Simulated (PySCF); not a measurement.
# Basis and Hamiltonian dependence of the excitation energy of Po

Po [Xe] 4f14 5d10 6s2 6p4 (3P) → Po [Xe] 4f14 5d10 6s2 6p3 7s1 (5S). All values are computed (PySCF 2.14, energy differences of UHF-based or UKS calculations, no spin-orbit coupling). Values in eV.

```
                                                                      basis    Hamiltonian  functions    UHF  r2SCAN   PBE0  MP2 (valence)  CCSD(T) (valence)
                                             aug-cc-pwCVDZ-PP with ECP60MDF            ECP         48  4.105   4.803  4.697          4.247                n/a
                                               aug-cc-pVTZ-PP with ECP60MDF            ECP         55  4.088   4.802  4.691          4.410              4.518
                    def2-TZVPPD with the def2 core potential (60 electrons)            ECP         59  4.156   4.859  4.740          4.439              4.546
aug-cc-pVTZ-PP with one added diffuse shell each of d, f type with ECP60MDF            ECP         67  4.088   4.802  4.691          4.410              4.518
                    def2-QZVPPD with the def2 core potential (60 electrons)            ECP         91  4.013   4.764  4.645          4.436              4.550
                                               aug-cc-pVQZ-PP with ECP60MDF            ECP         92  4.002   4.758  4.638          4.437              4.549
                                                               ANO-RCC-VTZP  spin-free X2C         93  5.641   6.096  5.944          5.904              6.017
                                             aug-cc-pwCVTZ-PP with ECP60MDF            ECP         96  4.092   4.818  4.701          4.430              4.542
          x2c-TZVPPall with one added diffuse shell each of s, p, d, f type  spin-free X2C         99  4.553   5.197  5.072          4.800              4.909
                                                            aug-cc-pVQZ-DK3  spin-free X2C        118  4.025     n/a    n/a          4.458              4.570
                                                          aug-cc-pwCVTZ-DK3  spin-free X2C        125  4.140   4.855  4.746          4.476              4.586
```

Frozen in the all-electron rows: valence: [Xe] 4f14 5d10; with a core potential, the same shells as far as they lie outside it.

At CCSD(T) (valence), ANO-RCC-VTZP, x2c-TZVPPall with one added diffuse shell each of s, p, d, f type lie more than 0.3 eV from the median of the rows with comparable relativity. Of these, ANO-RCC-VTZP has no diffuse functions of the l that the added or promoted electron needs.

Spin-orbit coupling is strong in these open shells (close to jj coupling), so the scalar numbers refer to model states.
